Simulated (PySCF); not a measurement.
H$_{3}$O$_{3}$Si (SMILES O[Si](O)O), doublet, geometry from GFN2-xTB. Base run: DF-SVWN5/6-311++G** (PySCF).

The PySCF input:
```python
from pyscf import gto, scf, dft
import numpy

mol = gto.M(
    atom='''
O    -0.84317475   -0.87603590   -0.91455838
Si   -0.16941596   -0.08038194    0.34291190
O    -0.28508537    1.51773913   -0.03316397
O     1.37066024   -0.57947772    0.49097699
H    -1.58178239   -0.47345656   -1.36288875
H     0.23413609    2.15205276    0.45211068
H     1.78026866   -1.05105329   -0.23602572
''',
    basis='6-311++g**',
    spin=1,
    verbose=4,
)
print('smallest overlap eigenvalue', numpy.linalg.eigvalsh(mol.intor('int1e_ovlp'))[0])

mf = dft.UKS(mol)
mf.xc = 'lda,vwn'
mf = mf.density_fit(auxbasis='def2-universal-jkfit')
mf.kernel()
```

The base run was repeated with changes; each row names its change, and settings that it needs were set with it.

```
change                                           ΔE vs base (mEh)  basis functions  orbitals kept  dipole (D)  SCF cycles        outcome
-----------------------------------------------  ----------------  ---------------  -------------  ----------  ----------  -------------
base                                                        0.000              117            117        1.14          11      converged
remove_linear_dep_ threshold = 1e-8                         0.000              117            117        1.14          11      converged
remove_linear_dep_ threshold = 1e-6                         0.000              117            117        1.14          11      converged
cart = on                                                  -5.937              121            121        1.14          11      converged
remove_linear_dep_ threshold = 1e-2                             -              117              -           -          50  not converged
remove_linear_dep_ threshold = 1e-5                         0.000              117            117        1.14          11      converged
remove_linear_dep_ threshold = 1e-4                         0.000              117            117        1.14          11      converged
uncontracted = on (with basis='unc-6-311++g**')           -13.832              180            180        1.14          11      converged
remove_linear_dep_ threshold = 1e-3                             -              117              -           -          50  not converged
```

Open shells are given as the SCF converged; they aren't shown to be the lowest states, and a large step between rows can be another state.
